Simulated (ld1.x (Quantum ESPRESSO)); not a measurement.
# curium: TM pseudisation with PBEsol, scalar-relativistic reference atom.

```
Element                 : Cm
Generator               : ld1.x (Quantum ESPRESSO) 7.5
Type                    : norm-conserving Troullier–Martins (Kleinman–Bylander form)
Functional              : PBEsol
Relativity              : scalar-relativistic
Frozen core             : [Xe] 4f14 5d10 5f7
Valence charge          : 11
Reference configuration : 6s2 6p6 6d1 7s1.5 7p0 (charge +0.5)
Partial waves           : 6s (bound): rc 1.45 bohr; 6p (bound): rc 1.55 bohr; 6d (bound): rc 3.60 bohr; 6f channel at 0.1 Ry: rc 3.75 bohr
Local potential         : all-electron potential smoothed inside 2.30 bohr (lloc = -2)
Core correction         : a·sin(br)/r model core, default radius (core density twice the valence density)
```

Occupied shells without a wave of their own: 7s. They enter only through the test configuration that unscreens the potential, and ld1.x also counts them in the model core charge.

All-electron outer shells of the reference configuration (PBEsol, scalar-relativistic, ld1.x):

```tsv
shell	level (eV)	outermost node (bohr)	outermost maximum (bohr)
6s	-59.19	0.72	1.23
6p	-29.06	0.82	1.49
5f	-9.88	0.40	0.91
7s	-7.16	1.60	3.15
6d	-4.83	0.98	2.22
7p	-3.16	2.04	4.42
```

Results:

```
Cutoffs needed           : 70 Ry and 120 Ry (the cutoffs (Ry, on a coarse ladder) from which the occupation-weighted sum of valence levels, in a spherical-Bessel basis at the reference potential, stays within 10 and 1 mRy of its value at 400 Ry)
Ghost test               : no extra level below or beside the all-electron valence levels (s, p, d, f tested) (spherical-Bessel basis up to 400 Ry, 20 bohr box)
Largest excitation error : -3594 meV (all-electron minus pseudo) for 6s2 6p6 6d1 7s0 7p0, out of 7 test configurations
```

The potential misses its own reference levels by up to 1.3 eV, so it is not fit for use. ld1.x takes every shell without a wave as core, so the model core holds the 7s electrons as well and exchange and correlation see them twice. This cancels in the reference configuration, but the file is broken for other ones, and its errors say nothing about a proper core correction.

Generation and tests took about 2.9 s on one core of a shared server CPU.
